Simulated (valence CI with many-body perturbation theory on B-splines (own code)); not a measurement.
Results of a calculation; reference values are marked as such.
**Level structure of Rf LXXXIV**

Method: valence CI with perturbative core correlation (CI+MBPT): three valence electrons over a frozen Dirac-Fock core [Ar], radial functions for each j: 9 s, 9 p, 10 d, 8 f, 5 g, 3 h, 1 i, with the one-electron correlation potential Σ1 (screened to all orders), the two-electron term Σ2, the three-electron term Σ3, Breit, model QED; selected single and double excitations, second order for the rest (own B-spline code, finite nucleus).

The last digits are not significant, and no measured levels were compared; by estimate large intervals hold to a few tenths of a per cent, small ones and those within an open d or f shell to about a per cent. The list stops below the first excitations out of the core. Only levels of the ground parity were solved; by the run's estimate the other parity begins above the list, which can be wrong where configurations are misplaced.

Levels 1 to 6 of 6, with energies above the lowest level, (3d3/2^3) J=3/2. "Leading %" is the weight of the configuration and term that name the level; weights of strongly mixed levels are sums over their largest components and can fall short. In the jj column 3d3/2^4 stands for four electrons in 3d with j = 3/2.

```tsv
No.	Configuration	Term	J	E (cm⁻¹)	Leading %	Second component	g	Leading jj
1	3d³	²D	3/2	0	44	37 % 3d³ ⁴F	0.752	3d3/2^3 (100 %)
2	3d³	⁴F	5/2	2820500	77	20 % 3d³ ²D	1.047	3d3/2^2 3d5/2 (100 %)
3	3d³	⁴P	3/2	2894300	38	35 % 3d³ ⁴F	1.128	3d3/2^2 3d5/2 (100 %)
4	3d³	²H	9/2	2915500	51	40 % 3d³ ²G	1.002	3d3/2^2 3d5/2 (100 %)
5	3d³	²G	7/2	2937800	51	26 % 3d³ ²F	1.010	3d3/2^2 3d5/2 (100 %)
6	3d³	⁴P	1/2	2960100	55	45 % 3d³ ²P	1.737	3d3/2^2 3d5/2 (100 %)
```

The ionisation energy to 3d² ³F2 of the next ion comes out as 11966 eV (NIST: 11960 ± 190 eV (theoretical)). All 6 levels together are meant to be complete up to 2976600 cm⁻¹.

The run behind this took 24 s of wall time on one thread of Arm Neoverse V2. The host was shared, so the time is rough.
